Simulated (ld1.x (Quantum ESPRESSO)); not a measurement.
**How hard is this silicon (Si) TM potential?**

silicon (Si), norm-conserving Troullier–Martins (Kleinman–Bylander form), made with ld1.x (Quantum ESPRESSO) 7.5 (PBE, scalar-relativistic). Core [He], reference 2s2 2p6 3s2 3p2. Waves: 2p (bound): rc 0.65 bohr; 2s (bound): rc 0.70 bohr. Local part: the s channel. Core correction: Bessel-smoothed model core, default radius (core density twice the valence density).

Occupied shells without a wave of their own: 3p, 3s. They enter only through the test configuration that unscreens the potential, and ld1.x also counts them in the model core charge.

The pseudo-atom Hamiltonian at the reference potential is diagonalised in spherical Bessel functions j_l(qr) that vanish at 20 bohr, with q² up to the cutoff. All-electron valence levels (Ry): 2p -7.0235, 3p -0.3000, 2s -10.2531, 3s -0.7947.

Problem. How do the lowest levels (Ry) of each channel move with the cutoff, and are there ghosts?

Solution.

```csv
cutoff (Ry),p #1,p #2,s #1,s #2,d #1,f #1,Σ f·Δε (mRy)
8,-1.0257,-0.0060,-6.7685,-0.4200,0.0551,0.1093,44313.7
25,-2.5048,-0.0685,-9.7694,-0.7337,0.0547,0.1093,28685.3
50,-3.8766,-0.1343,-10.1445,-0.8018,0.0546,0.1093,19435.9
100,-5.5126,-0.2194,-10.2010,-0.8045,0.0546,0.1093,9331.6
180,-6.7053,-0.2851,-10.2495,-0.8082,0.0546,0.1093,1939.4
400,-7.0219,-0.3014,-10.2531,-0.8084,0.0546,0.1093,0.0
```

Result: no extra level below or beside the all-electron valence levels (p, s, d, f tested); 10 mRy is reached at over 300 Ry and 1 mRy at over 300 Ry.

ld1.x takes every shell without a wave as core, so the model core holds the 3p, 3s electrons as well and exchange and correlation see them twice. This cancels in the reference configuration, but the file is broken for other ones, and its errors say nothing about a proper core correction. 2 of 7 tests not solved or not reliable.

The calculation behind this took 1.4 s of wall time on one thread (processor not recorded).
